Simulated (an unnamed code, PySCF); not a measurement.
Sn(Me)(NH2)3 (CH9N3Sn), SMILES [CH3][Sn]([NH2])([NH2])[NH2]. Atoms are numbered in the order given.

```xyz
14

C      1.9624    -0.6104     0.5799
Sn    -0.0153     0.0293    -0.0189
N     -1.0627     0.4903     1.6937
N     -0.2402     1.7446    -1.1171
N     -0.7615    -1.3927    -1.3091
H      2.1910    -1.5847     0.1253
H      2.7019     0.1280     0.2385
H      2.0127    -0.6885     1.6753
H     -2.0410     0.7155     1.5088
H     -1.0508    -0.2578     2.3880
H      0.1050     2.5716    -0.6295
H      0.2344     1.6980    -2.0190
H     -0.7076    -2.3420    -0.9380
H     -1.7353    -1.2226    -1.5633
```

The structure is a stationary point at B3LYP-D3(BJ)/def2-SVP. The def2 effective core potentials stand for the cores of Sn; spin–orbit coupling is left out. The values are those of a single conformer.

Two levels are set side by side: PBE-D3(BJ)/def2-SVP (unnamed code) and B3LYP-D3(BJ)/def2-SVP (unnamed code). Each level has its own optimised geometry; the coordinates shown are those of the second. Frequencies come from the Hessian of PySCF at each geometry. Differences are taken from unrounded values.

| quantity | B3LYP-D3(BJ) | PBE-D3(BJ) | PBE-D3(BJ) minus B3LYP-D3(BJ) |
|---|---|---|---|
| mean bond length (Å) | 1.366 | 1.376 | 0.010 |
| bond C1–Sn2 (Å) | 2.163 | 2.170 | 0.007 |
| bond Sn2–N3 (Å) | 2.060 | 2.077 | 0.018 |
| bond Sn2–N4 (Å) | 2.049 | 2.065 | 0.016 |
| bond Sn2–N5 (Å) | 2.060 | 2.078 | 0.018 |
| bond C1–H6 (Å) | 1.099 | 1.107 | 0.007 |
| bond C1–H7 (Å) | 1.099 | 1.107 | 0.007 |
| bond C1–H8 (Å) | 1.099 | 1.107 | 0.007 |
| bond N3–H9 (Å) | 1.021 | 1.030 | 0.009 |
| bond N3–H10 (Å) | 1.021 | 1.030 | 0.009 |
| bond N4–H11 (Å) | 1.020 | 1.029 | 0.009 |
| bond N4–H12 (Å) | 1.020 | 1.029 | 0.009 |
| bond N5–H13 (Å) | 1.021 | 1.030 | 0.009 |
| bond N5–H14 (Å) | 1.021 | 1.030 | 0.009 |
| highest harmonic wavenumber (cm⁻¹) | 3600 | 3510 | -90 |
| mean harmonic wavenumber (cm⁻¹) | 1347 | 1316 | -32 |
| zero-point energy (kcal/mol) | 69.33 | 67.70 | -1.63 |

Exact exchange shortens and stiffens bonds; PBE has none. Differences between two approximate levels are no errors against the true value.
